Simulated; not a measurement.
All-electron atom: the curium ion Cm3+ in [Rn] 5f7 (the NIST ground configuration).

Calculated with a radial shooting solver on a logarithmic mesh with Libxc functionals: scalar-relativistic Kohn-Sham, AM05, spin-polarised, spherical densities, finite nucleus; open shells are filled with parallel spins first (spin-orbit coupling, left out, can overturn this in heavy ions); Fermi nuclear charge, rms radius 5.8153 fm.

Energy parts (eV):
total: -848551.21
kinetic: 1015093.70
electron-nucleus: -2161696.25
Hartree: 311523.98
exchange-correlation: -13472.63

Orbitals (lengths in bohr, moments of r in powers of bohr; <r^-3> diverges for s and p1/2):
| orbital | occ. | eigenvalue (eV) | <r^2> | <r^-3> |
|---|---|---|---|---|
| 1s up | 1 | -128638.3 | 0.0002320 | - |
| 1s down | 1 | -128638.3 | 0.0002320 | - |
| 2s up | 1 | -24478.40 | 0.003445 | - |
| 2s down | 1 | -24478.36 | 0.003444 | - |
| 2p up | 3 | -20043.86 | 0.003150 | 56990 |
| 2p down | 3 | -20043.82 | 0.003150 | 56990 |
| 3s up | 1 | -6285.865 | 0.02207 | - |
| 3s down | 1 | -6285.044 | 0.02207 | - |
| 3p up | 3 | -5066.939 | 0.02406 | 14050 |
| 3p down | 3 | -5066.082 | 0.02406 | 14060 |
| 3d up | 5 | -4073.928 | 0.02010 | 1501 |
| 3d down | 5 | -4073.238 | 0.02010 | 1502 |
| 4s up | 1 | -1660.798 | 0.1009 | - |
| 4s down | 1 | -1660.206 | 0.1009 | - |
| 4p up | 3 | -1263.046 | 0.1191 | 3782 |
| 4p down | 3 | -1262.507 | 0.1191 | 3781 |
| 4d up | 5 | -885.7169 | 0.1292 | 371.4 |
| 4d down | 5 | -885.1203 | 0.1292 | 371.4 |
| 4f up | 7 | -494.4001 | 0.1251 | 84.55 |
| 4f down | 7 | -493.5441 | 0.1249 | 84.56 |
| 5s up | 1 | -398.1581 | 0.4212 | - |
| 5s down | 1 | -395.4953 | 0.4191 | - |
| 5p up | 3 | -272.4371 | 0.5393 | 940.9 |
| 5p down | 3 | -269.0723 | 0.5361 | 950.0 |
| 5d up | 5 | -146.3954 | 0.7372 | 76.55 |
| 5d down | 5 | -142.3877 | 0.7330 | 77.47 |
| 5f up | 7 | -32.2565 | 1.695 | 8.785 |
| 5f down | 0 | -28.2526 | 1.822 | 8.532 |
| 6s up | 1 | -81.5218 | 1.988 | - |
| 6s down | 1 | -77.6615 | 2.034 | - |
| 6p up | 3 | -50.8283 | 3.000 | 158.0 |
| 6p down | 3 | -47.9946 | 3.125 | 148.0 |

The highest occupied level is 5f up at -32.256 eV. Spin moment in Bohr magnetons: 7.

Run time: the run behind this took 0.44 s of wall time on one thread (processor not recorded).
